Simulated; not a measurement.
Compare A (`CS[SiH2][SeH]`) with its isomer B (`C[SiH](S)[SeH]`).

Isolated molecules relaxed with PBE0-D4/def2-TZVP; ΔE leaves out vibrations. CBS: MP2 limit from def2 TZ/QZ plus the TZ coupled-cluster correction, frozen cores. Functionals use def2-TZVPP. B3LYP here is the variant with VWN-RPA as its local correlation; programs differ in this. For Se outer-core shells are correlated without core-valence functions, which leaves a few kJ/mol of doubt a bond. Scalar relativity is left out up to krypton. One conformer a species, not always the lowest.

(1) Which is lower in electronic energy at CCSD(T)/CBS, and by how much? (Estimate.)

(2) Give E(B) − E(A) in kcal/mol with B3LYP-D4, CCSD(T)/def2-TZVPP, B3LYP, r2SCAN-D4, PBE-D4, B2PLYP, ωB97M-V. (Best estimate.)

Largest T1 diagnostic: 0.010.

Answers

(1) The calculation gave: B, by 14.4 kcal/mol.

(2) Computed: B3LYP-D4 -13.6, CCSD(T)/def2-TZVPP -14.6, B3LYP -13.6, r2SCAN-D4 -14.5, PBE-D4 -13.3, B2PLYP -14.0, ωB97M-V -14.6. None reverses the order clearly.

In def2-TZVPP, CCSD(T) changes the Hartree–Fock value by −0.7 kcal/mol (the triples alone add +0.2 kcal/mol) and MP2 changes it by −1.1 kcal/mol.

Wall-clock times of runs on species here (10 atoms): PBE-D4/def2-TZVPP single point (2 runs), 2.9 s each; CCSD(T)/def2-TZVPP single point (2 runs), 3 to 3.1 min each. They ran on 4 threads of Arm Neoverse V1. The hosts were shared, so the times are rough. The program was a development build.
